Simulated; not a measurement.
Reaction (formal exchange of groups at the Si–N bond): `N[Si](N)(O)O` + `NC[SiH](N)F` → `N[SiH](F)[Si](N)(O)O` + `NCN`

Calculated with an electronic-structure code (gas phase, PBE0-D4/def2-TZVP geometries, no zero-point term in ΔE). CCSD(T)/CBS adds triple-zeta CCSD(T) − MP2 to the extrapolated MP2 energy (def2 sets, frozen cores). Each species was taken in one conformer, which may not be the lowest.

`N[Si](N)(O)O`:

Z-matrix (Å, degrees):
```
Si
N 1 1.697
O 1 1.647 2 101.9
N 1 1.699 2 112.2 3 -125.3
O 1 1.648 2 115.2 3 119.1
H 2 1.004 1 122.0 3 -9.8
H 2 1.004 1 122.6 3 154.1
H 3 0.958 1 115.5 2 163.0
H 4 1.005 1 122.6 2 69.7
H 4 1.005 1 120.4 2 -134.8
H 5 0.958 1 115.3 2 -30.2
```

`NC[SiH](N)F`:

Cartesian coordinates in Å:
```
N 1.098 1.192 0.311
C -0.232 1.047 -0.285
Si -0.589 -0.775 -0.505
N -0.335 -1.519 0.995
F 0.409 -1.293 -1.663
H 1.812 0.889 -0.340
H 1.295 2.160 0.532
H -0.976 1.434 0.419
H -0.377 1.595 -1.229
H -1.949 -1.087 -1.004
H 0.400 -1.161 1.585
H -0.554 -2.482 1.184
```

`N[SiH](F)[Si](N)(O)O`:

Cartesian coordinates in Å:
```
N -2.341 -0.138 0.619
Si -0.850 -0.951 0.752
F -0.817 -2.404 0.047
Si 0.751 0.408 -0.287
N 2.241 -0.275 -0.759
O 1.227 1.633 0.706
O -0.088 0.906 -1.614
H -3.159 -0.414 1.138
H -2.580 0.326 -0.243
H -0.637 -1.234 2.197
H 2.273 -1.102 -1.331
H 3.032 -0.217 -0.138
H 0.535 2.080 1.195
H 0.413 1.382 -2.281
```

`NCN`:

Z-matrix (Å, degrees):
```
C
N 1 1.459
N 1 1.440 2 113.7
H 1 1.094 2 106.9 3 -119.6
H 1 1.099 2 113.6 3 122.8
H 2 1.013 1 110.9 3 166.8
H 2 1.014 1 110.8 3 -74.4
H 3 1.012 1 110.9 2 70.0
H 3 1.014 1 109.4 2 -47.9
```

```tsv
species	CCSD/CBS(def2) energy (Eh)
`N[Si](N)(O)O`	-552.59870
`NC[SiH](N)F`	-540.61113
`N[SiH](F)[Si](N)(O)O`	-942.12044
`NCN`	-151.03331
```

(1) Work out ΔE.

Largest T1 diagnostic among the species: 0.012.

## Answers

(1) ΔE = (-942.12044) + (-151.03331) − (-552.59870) − (-540.61113) = 0.05608 Eh = +147.2 kJ/mol. CCSD(T)/CBS gives +144.2 kJ/mol.

From PBE to PBE0 (25 % exact exchange), in def2-TZVPP and without D4, ΔE moves by +12.8 kJ/mol.

Wall-clock times of runs on species here (9 to 14 atoms): PBE0-D4/def2-TZVPP single point (4 runs), 1.9 to 3.1 s each on 2 to 4 threads, plus one NVIDIA H100 GPU for one of the runs; PBE0-D4/def2-TZVP vibrational analysis (3 runs), 65 s to 3.4 min each on 2 to 4 threads. They ran on various AMD EPYC, Arm Neoverse and Intel Xeon processors (where recorded). Some hosts and some GPUs were shared, and the program was a development build.
